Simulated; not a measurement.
Reaction (substitution at a C–O bond): `COCCOCCOC` + CH₃OH → `COCCOC` + `COCCO`

Isolated molecules relaxed with PBE0-D4/def2-TZVP; ΔE leaves out vibrations. CCSD(T)/CBS is the MP2 limit (def2-TZVPP, def2-QZVPP) plus CCSD(T) − MP2 in def2-TZVPP, frozen cores. This one scheme is used for every species. Functionals use def2-TZVPP. B3LYP here is the variant with VWN-RPA as its local correlation; programs differ in this. One conformer a species, not always the lowest.

```
             level  ΔE (kcal/mol)  difference from CCSD(T)/CBS
            PBE-D4           -5.6                         -0.8
           PBE0-D4           -5.4                         -0.6
          B3LYP-D4           -5.3                         -0.5
           ωB97X-V           -5.1                         -0.3
            B2PLYP           -5.9                         -1.1
            r2SCAN           -5.8                         -1.0
              PBE0           -6.1                         -1.3
             B3LYP           -6.4                         -1.6
     HF/def2-TZVPP           -6.0                         -1.2
    MP2/def2-TZVPP           -5.1                         -0.3
SCS-MP2/def2-TZVPP           -5.1                         -0.3
     HF/def2-QZVPP           -6.0                         -1.2
    MP2/def2-QZVPP           -5.0                         -0.2
SCS-MP2/def2-QZVPP           -5.1                         -0.3
      HF/CBS(def2)           -6.0                         -1.2
    CCSD/CBS(def2)           -4.9                         -0.1
       CCSD(T)/CBS           -4.8                            0
```

Largest T1 diagnostic among the species: 0.011.

In def2-TZVPP, CCSD(T) changes the Hartree–Fock value by +1.2 kcal/mol (the triples alone add +0.2 kcal/mol) and MP2 changes it by +0.9 kcal/mol. The D4 term adds +1.1 kcal/mol with B3LYP and +0.7 kcal/mol with PBE0; it sums over pairs of atoms, weighted by their polarisabilities, and B3LYP, whose exchange is more repulsive, gets the larger term.

CCSD(T)/CBS has its own doubt, a few kJ/mol and more with outer-core shells, so smaller differences from it don't rank the levels.

Wall-clock times of runs on species here (6 to 23 atoms): PBE0-D4/def2-TZVPP single point (4 runs), 1.2 to 5.5 s each on 2 to 5 threads, plus one NVIDIA H100 GPU for 2 of the runs; wB97X-V/def2-TZVPP single point (4 runs), 4 to 9.5 s each on 2 to 5 threads, plus one NVIDIA H100 GPU for 2 of the runs; CCSD(T)/def2-TZVPP single point (4 runs), 6.5 to 57 s each on 2 to 5 threads, plus one NVIDIA H100 GPU for 3 of the runs; CCSD(T)/def2-QZVPP single point, 87 s on 2 threads. The processor was AMD EPYC 7R13 (where recorded). Some hosts and some GPUs were shared, and the program was a development build.
